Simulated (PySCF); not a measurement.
Spectrum to structure. Method used: TDDFT wB97X-D/def2-SVPD, vertical, gas phase, core orbitals frozen in the response in PySCF 2.14.0, density-fitted response routines. Geometries: PBE0-D3(BJ)/def2-SVP, one conformer each.

```json
{"state": "S1", "ν̃ (cm⁻¹)": "57880", "f": "0.0014", "main configurations (H = HOMO, L = LUMO)": "H-1→L (85%)"}
{"state": "S2", "ν̃ (cm⁻¹)": "59350", "f": "0.014", "main configurations (H = HOMO, L = LUMO)": "H→L+2 (55%), H→L (24%), H→L+1 (17%)"}
{"state": "S3", "ν̃ (cm⁻¹)": "61760", "f": "0.173", "main configurations (H = HOMO, L = LUMO)": "H→L (51%), H→L+2 (20%), H→L+5 (12%)"}
{"state": "S4", "ν̃ (cm⁻¹)": "64430", "f": "0.0094", "main configurations (H = HOMO, L = LUMO)": "H-2→L (67%), H-4→L (23%)"}
{"state": "S5", "ν̃ (cm⁻¹)": "64980", "f": "0.085", "main configurations (H = HOMO, L = LUMO)": "H→L+3 (41%), H→L+5 (26%), H→L+9 (9%)"}
{"state": "S6", "ν̃ (cm⁻¹)": "65860", "f": "0.0008", "main configurations (H = HOMO, L = LUMO)": "H→L+4 (90%)"}
{"state": "S7", "ν̃ (cm⁻¹)": "66540", "f": "0.066", "main configurations (H = HOMO, L = LUMO)": "H-1→L+1 (76%)"}
{"state": "S8", "ν̃ (cm⁻¹)": "67310", "f": "0.0063", "main configurations (H = HOMO, L = LUMO)": "H-1→L+3 (54%), H-1→L+5 (29%)"}
{"state": "S9", "ν̃ (cm⁻¹)": "68140", "f": "0.043", "main configurations (H = HOMO, L = LUMO)": "H→L+7 (38%), H→L+9 (20%), H→L+1 (16%)"}
{"state": "S10", "ν̃ (cm⁻¹)": "70010", "f": "0.0005", "main configurations (H = HOMO, L = LUMO)": "H-1→L+2 (36%), H-3→L (22%), H-3→L+1 (10%)"}
```

Orbital energies (eV): HOMO-3 -10.73, HOMO-2 -10.62, HOMO-1 -9.97, HOMO -9.07, LUMO 1.93, LUMO+1 2.27, LUMO+2 2.63.

Task: Which candidate is it? All have the formula C5H10OSi.
A. `CO/C=C/[C@@H]1C[SiH2]1`
B. `[SiH3]OC[C@]12C[C@H]1C2`
C. `CC#C[Si@@H](O)CC`

Result: B. Its S1, at 7.18 eV, is the highest among the candidates; the nearest of the others has S1 at 5.85 eV. S1 is HOMO-1→LUMO (85%). Löwdin shares by element: HOMO carbon 78% or more (atoms not listed hold the other 22%); LUMO silicon 34%, hydrogen 20% or more, carbon 10% or more (atoms not listed hold the other 36%). At the same level the other candidates give, for their lowest levels:
- `CC#C[Si@@H](O)CC`: 5.85 eV (f 0.000); 6.17 eV (f 0.001); 6.25 eV (f 0.001); 7.35 eV (f 0.008); 7.42 eV (f 0.025); T1 4.97 eV; HOMO -9.42, LUMO 1.63 eV
- `CO/C=C/[C@@H]1C[SiH2]1`: 5.45 eV (f 0.237); 5.91 eV (f 0.072); 6.15 eV (f 0.160); 6.45 eV (f 0.029); 6.52 eV (f 0.020); T1 4.05 eV; HOMO -7.56, LUMO 1.73 eV

The values belong to the conformer `[SiH3:1][O:2][CH2:3][C@:4]12[CH2:5][C@H:6]1[CH2:7]2`: Si1–O2–C3–C4 178°, O2–C3–C4–C5 -94°.
Triplets come from the Tamm–Dancoff approximation.

Without π bonds the low states are Rydberg-like; a valence basis with one diffuse set may place them up to an eV too high.

Timing: 3 timed runs behind this (TDDFT wB97X-D/def2-SVPD; inputs of 17 atoms) took 3.1 to 5.3 min of wall time each, on one thread of Arm Neoverse N1 or Arm Neoverse V2. The hosts were shared with other jobs.
